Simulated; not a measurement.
Geometry (Å), basis def2-TZVP:
```xyz
5

B     -0.67551     0.14888    -0.00614
N      0.63012    -0.09719     0.00592
H     -1.44673    -0.78085    -0.01831
H     -1.10636     1.26962    -0.00524
H      1.51982    -0.55284     0.01279
```

Output of a run of the program:

```
Functional definition: PBE0
integrals: 0.01 GiB planned
456 factors; their error is unknown
mean field: 0.19 GiB planned
mean field evaluation 1: about -2206.8450 eV, gradient 3.3e1 eV
mean field evaluation 2: about -2199.5208 eV, gradient 5.0e1 eV
mean field evaluation 4: about -2211.5709 eV, gradient 2.8e0 eV
mean field evaluation 8: about -2211.6219 eV, gradient 3.2e-2 eV
mean field evaluation 16: about -2211.6225 eV, gradient 1.9e-4 eV
mean field -2211.62254844 eV, -81.2756295637 hartree, gradient 1.3e-5 eV, S^2 0.758904; 0 other end points of the search recorded, 0 dependent functions left out
the calculation of the forces begins
reference -2211.62257436 eV, -81.2756305160 hartree; 8, 7 occupied and 72, 73 virtual orbitals, 456 factors
relax step   1: F+E_penalty+E_count = -2211.62254844 eV  Δ(F+E_penalty+E_count) = +0.000e0 eV  max|allowed force component| = 7.235e-2 eV/Å  Δτ_max = 0.0000 Å  (33 SCF iters, accepted)
these checks for a lower state are left out or cut short: starts, cluster_reference, orbital_swaps, neighbouring_geometries, increment
integrals: 0.01 GiB planned
456 factors; their error is unknown
mean field: 0.19 GiB planned
mean field -2211.62285848 eV, -81.2756409574 hartree, gradient 2.1e-5 eV, S^2 0.758907; 0 other end points of the search recorded, 0 dependent functions left out
the calculation of the forces begins
reference -2211.62288440 eV, -81.2756419098 hartree; 8, 7 occupied and 72, 73 virtual orbitals, 456 factors
relax step   2: F+E_penalty+E_count = -2211.62285848 eV  Δ(F+E_penalty+E_count) = -3.100e-4 eV  max|allowed force component| = 2.141e-2 eV/Å  Δτ_max = 0.0039 Å  (27 SCF iters, accepted)
these checks for a lower state are left out or cut short: starts, cluster_reference, orbital_swaps, neighbouring_geometries, increment
integrals: 0.01 GiB planned
456 factors; their error is unknown
mean field: 0.19 GiB planned
mean field evaluation 32: about -2211.6229 eV, gradient 2.0e-5 eV
mean field -2211.62290805 eV, -81.2756427791 hartree, gradient 2.0e-5 eV, S^2 0.758903; 0 other end points of the search recorded, 0 dependent functions left out
the calculation of the forces begins
reference -2211.62293397 eV, -81.2756437316 hartree; 8, 7 occupied and 72, 73 virtual orbitals, 456 factors
relax step   3: F+E_penalty+E_count = -2211.62290805 eV  Δ(F+E_penalty+E_count) = -4.957e-5 eV  max|allowed force component| = 8.512e-3 eV/Å  Δτ_max = 0.0025 Å  (27 SCF iters, accepted)
these checks for a lower state are left out or cut short: starts, cluster_reference, orbital_swaps, neighbouring_geometries, increment
integrals: 0.01 GiB planned
456 factors; their error is unknown
mean field: 0.19 GiB planned
mean field -2211.62290476 eV, -81.2756426580 hartree, gradient 6.6e-5 eV, S^2 0.758904; 0 other end points of the search recorded, 0 dependent functions left out
the calculation of the forces begins
reference -2211.62293068 eV, -81.2756436105 hartree; 8, 7 occupied and 72, 73 virtual orbitals, 456 factors
relax step   4: F+E_penalty+E_count = -2211.62290476 eV  Δ(F+E_penalty+E_count) = +3.295e-6 eV  max|allowed force component| = 1.952e-2 eV/Å  Δτ_max = 0.0003 Å  (24 SCF iters, rejected (line search))
these checks for a lower state are left out or cut short: starts, cluster_reference, orbital_swaps, neighbouring_geometries, increment
integrals: 0.01 GiB planned
456 factors; their error is unknown
mean field: 0.19 GiB planned
mean field -2211.62290884 eV, -81.2756428082 hartree, gradient 3.3e-5 eV, S^2 0.758902; 0 other end points of the search recorded, 0 dependent functions left out
the calculation of the forces begins
reference -2211.62293476 eV, -81.2756437607 hartree; 8, 7 occupied and 72, 73 virtual orbitals, 456 factors
relax step   5: F+E_penalty+E_count = -2211.62290884 eV  Δ(F+E_penalty+E_count) = -7.921e-7 eV  max|allowed force component| = 6.636e-4 eV/Å  Δτ_max = 0.0001 Å  (23 SCF iters, accepted)
integrals: 0.01 GiB planned
456 factors; their error is unknown
mean field: 0.19 GiB planned
mean field evaluation 64: about -2211.6229 eV, gradient 1.3e-5 eV
mean field -2211.62290884 eV, -81.2756428082 hartree, gradient 3.3e-5 eV, S^2 0.758902; 1 other end points of the search recorded, 0 dependent functions left out
the calculation of the forces begins
reference -2211.62293476 eV, -81.2756437607 hartree; 8, 7 occupied and 72, 73 virtual orbitals, 456 factors
Total energy: -2211.62293476 eV, -81.2756437607 hartree
Atom 0 at    -0.677309     0.149182    -0.006155 Å, force    -0.000664     0.000358    -0.000005 eV/Å
Atom 1 at     0.628381    -0.097058     0.005905 Å, force    -0.000196    -0.000169    -0.000003 eV/Å
Atom 2 at    -1.444480    -0.786912    -0.018312 Å, force     0.000465    -0.000013     0.000005 eV/Å
Atom 3 at    -1.103013     1.274832    -0.005183 Å, force     0.000242    -0.000143     0.000002 eV/Å
Atom 4 at     1.517757    -0.552427     0.012770 Å, force     0.000152    -0.000033     0.000001 eV/Å
Dipole moment:     0.258874    -0.132082     0.002000 e Å
```

Write an input that produces this run.

This is not unique; one that fits is 
Input:
```yaml
crystal:
  periodic: [false, false, false]
  atoms:
    - {symbol: B, position_ang: [-0.67550948, 0.14887937, -0.00613855]}
    - {symbol: N, position_ang: [0.63011679, -0.09718899, 0.00592163]}
    - {symbol: H, position_ang: [-1.44672840, -0.78084810, -0.01830614]}
    - {symbol: H, position_ang: [-1.10635803, 1.26961877, -0.00524130]}
    - {symbol: H, position_ang: [1.51981634, -0.55284460, 0.01278881]}
basis:
  gaussian:
    orbitals: def2-TZVP
hamiltonian:
  xc: {name: PBE0}
magnetization: {spin_polarized: true, initial_magnetization: 1}
relax: {f_tol: 0.003, max_steps: 100}
```
